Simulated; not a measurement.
Reactions of `Cl[Si]Cl`.

Program: an electronic-structure code. Geometries: PBE0-D4/def2-TZVP. ΔE: electronic, gas phase. CCSD(T)/CBS adds triple-zeta CCSD(T) − MP2 to the extrapolated MP2 energy (def2 sets, frozen cores). Small cases extrapolate CCSD(T) itself. Open shells (•) are unrestricted, without spin–orbit coupling. Spin–orbit coupling would lower the free atoms: a little for Cl, Si. Each species was taken in one conformer, which may not be the lowest.

(1) Order these by ΔE at CCSD(T)/CBS, lowest first. (Estimate.)
A. `Cl[Si]Cl` + H₂ → `[SiH]Cl` + HCl
B. `Cl[Si]Cl` + `F[Si]N([SiH3])[SiH3]` → `[SiH3]N([SiH3])[Si]Cl` + `F[Si]Cl`
C. `Cl[Si]Cl` → 2 Cl• + Si•
D. `Cl[Si]Cl` + `CC(C)(C)O` → `CC(C)(C)O[Si]Cl` + HCl
E. `Cl[Si]Cl` + NH₃ → `N[Si]Cl` + HCl

Largest T1 diagnostic: 0.014, for `F[Si]Cl`.

Extrapolated directly: `Cl[Si]Cl` + NH₃ → `N[Si]Cl` + HCl; `Cl[Si]Cl` → 2 Cl• + Si•; `Cl[Si]Cl` + H₂ → `[SiH]Cl` + HCl.

## Answers

(1) D (-19.9 kJ/mol), B (-5.1 kJ/mol), E (+14.6 kJ/mol), A (+129.4 kJ/mol), C (+871.8 kJ/mol).

Wall-clock times of runs on species here: PBE0-D4/def2-TZVP vibrational analysis (10 runs), 0.15 s to 2.8 min each. They ran on 2 to 4 threads of AMD EPYC 7R13 or Arm Neoverse V2 (where recorded), plus one NVIDIA H100 GPU for one of the runs. Some shared hosts and GPUs; development build.
